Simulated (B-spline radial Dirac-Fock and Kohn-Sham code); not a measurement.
# Core-hole lifetimes of No⁶⁺

System: the No⁶⁺ ion, configuration 1s2 2s2 2p6 3s2 3p6 3d10 4s2 4p6 4d10 4f14 5s2 5p6 5d10 5f10 6s2 6p6.

These are calculated numbers from a radial finite-basis atomic code; the model is a relativistic independent-particle model: LDA orbitals of the hole state, radiative multipoles to third order, Auger rates from the Coulomb interaction with a continuum orbital, Dirac-Fock energies.

Partial widths are in eV. Coster-Kronig decay leaves a hole in the same principal shell; its rates are the weakest part of the model, often 1.5 to 2.5 times too large and more for N holes. Holes without an open Auger channel, or with an unreliable SCF state, are not listed.

```tsv
hole	radiative	Auger	Coster-Kronig	total	fluorescence yield	lifetime (fs)
K (1s)	137	2.54	0	139	0.982	0.00472
L1 (2s)	4.23	2.40	11.2	17.9	0.237	0.0368
L2 (2p1/2)	7.10	3.17	2.62	12.9	0.551	0.0511
L3 (2p3/2)	5.79	5.18	0	11.0	0.528	0.0600
M1 (3s)	0.226	1.91	18.2	20.3	0.0111	0.0324
M2 (3p1/2)	0.231	2.00	13.9	16.1	0.0143	0.0408
M3 (3p3/2)	0.262	3.07	9.21	12.5	0.0209	0.0525
M4 (3d3/2)	0.361	4.23	0.268	4.86	0.0743	0.135
M5 (3d5/2)	0.329	4.58	0	4.91	0.0670	0.134
N1 (4s)	0.0164	0.652	12.3	12.9	0.00127	0.0509
N2 (4p1/2)	0.0190	0.701	9.27	9.99	0.00190	0.0659
N3 (4p3/2)	0.0126	0.825	7.70	8.54	0.00148	0.0771
N4 (4d3/2)	0.00878	0.961	4.55	5.52	0.00159	0.119
N5 (4d5/2)	0.00682	1.09	5.10	6.19	0.00110	0.106
N6 (4f5/2)	0.000318	0.793	0	0.793	0.000402	0.830
N7 (4f7/2)	0.000280	0.919	0	0.920	0.000304	0.716
```
